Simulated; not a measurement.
Energy profile

The step: C₂H₆ClGa ([CH3][Ga]([CH3])[Cl]) → CH₂ClGa ([CH2][Ga][Cl]) + CH₄; bonds formed: C2–H4; bonds broken: Ga1–C2, C3–H4 (atoms numbered as in the saddle structure below).

```
10
angstrom
Ga -0.5035 0.5131 -0.9823
C 0.9131 0.4899 0.7815
C -0.8667 -1.2829 -0.5751
H -0.0703 -0.4378 0.5032
Cl -1.2761 2.4997 -1.1962
H 0.8971 0.0583 1.7881
H 1.8997 0.3063 0.3565
H 0.7619 1.5633 0.9272
H 0.0232 -1.8931 -0.7593
H -1.7784 -1.8170 -0.8433
```

Electronic energies by CCSD(T) at an estimated basis limit (MP2 extrapolated from triple and quadruple zeta, plus CCSD(T) − MP2 in triple zeta), on PBE0-D4/def2-TZVP structures; C$_{2}$H$_{6}$ClGa, closed shell; no counterpoise correction. Computed with an electronic-structure code (basis: def2-TZVPP and def2-QZVPP); correlated methods freeze the cores. Filled d shells of the heavier atoms are correlated. The def2 sets are not built for correlating such inner shells, so the correlated values are less sure here. Extrapolation: Hartree–Fock as exp(−7.88 √X), correlation as X^−2.97.

Problem. Give the profile in kJ/mol, counted from the start structure. (Judge from chemistry; the value comes from the calculation.)

Solution. The calculation gives:
| point | kJ/mol |
| --- | --- |
| start structure | 0.0 |
| saddle | 365.3 |
| end structure | 242.4 |
| separated: CH$_{2}$ClGa (linked as [CH2][Ga][Cl]; Ga1, C3, Cl5, H9, H10; singlet) + CH$_{4}$ (C2, H4, H6, H7, H8; singlet) | 253.2 |

The T1 diagnostic stays at or below 0.016. The restricted Hartree–Fock reference is unstable towards an unrestricted one at one or more of these structures. The start structure is not quite a true minimum (one mode of 32i cm⁻¹).

For scale, one of the runs: CCSD(T)/def2-TZVPP, 236 basis functions, launched by `dft run in.yaml --threads 4 --pin off --events-out ev --progress --plain --max-ram 9574MiB`. Hardware: 4 CPU threads of an Arm Neoverse V2, shared host. Wall time 2.4 min; peak host memory 4.2 GiB.
